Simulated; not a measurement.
Values are calculated unless marked as measured or tabulated.
Species: the radon ion Rn4+. Configuration: [Hg] 6p2 (the NIST ground configuration). Level of theory: Dirac Kohn-Sham, PBEsol, spin-unpolarised, spherical densities, finite nucleus; open shells are shared between the two j in proportion to 2j + 1; Fermi nuclear charge, rms radius 5.6915 fm (a radial shooting solver on a logarithmic mesh with Libxc functionals).

X-ray form factor f0, the Fourier transform of the density (f0(0) = 82):

sin(theta)/lambda (1/angstrom),f0 (electrons)
0.05,81.236
0.1,79.095
0.15,75.957
0.2,72.271
0.25,68.414
0.3,64.629
0.4,57.683
0.5,51.693
0.6,46.587
0.8,38.519
1,32.386
1.25,26.328
1.5,21.700
2,16.161

The calculation behind this took 0.18 s of wall time on one thread (processor not recorded).
